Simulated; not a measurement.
One start relaxed at several levels (unnamed code in def2-TZVP; correlated levels with the program's default frozen cores; the program runs unrestricted): [AlCl]+, multiplicity 2.

```xyz
2

Al    -0.6256    -0.5428    -0.5880
Cl     0.6256     0.5428     0.5880
```
Charge +1, spin multiplicity 2.

CCSD(T) started from a stationary point reached with PBE0/def2-TZVP. Bonds are judged by distance (1.2 times the sum of covalent radii, 1.32 for bridging hydrogen, 1.5 where pieces are held stiffly; atoms across a flat four-ring of two O, N, S or halogen bridges, and doubly bridged s-block atoms, are not joined).

The multiplicity alone is fixed; the levels may sit in different spatial states.

```csv
level,first stationary point,lowering from it (kcal/mol),final structure,point group,Al–Cl bonds (Å),lowest mode (cm⁻¹),"rough cost (core-s, shared machine)"
PBE,minimum,0.0,same bonds,C∞v,2.043,568,10
r2SCAN,minimum,0.0,same bonds,C∞v,2.023,605,20
B3LYP (VWN5),minimum,0.0,same bonds,C∞v,2.038,572,20
PBE0,minimum,0.0,same bonds,C∞v,2.024,597,20
CCSD(T),minimum,0.0,same bonds,C∞v,(withheld),(withheld),100 (from a pre-relaxed start)
```

Q: Estimate the withheld CCSD(T) entries.

A: 
- CCSD(T), Al–Cl bonds (Å): 2.031
- CCSD(T), lowest mode (cm⁻¹): 600

No other multiplicity that converged ends lower.
PBE, r2SCAN, B3LYP (VWN5), PBE0: At the end point <S²> = 0.75.
CCSD(T): At the end point <S²> of the reference = 0.75.
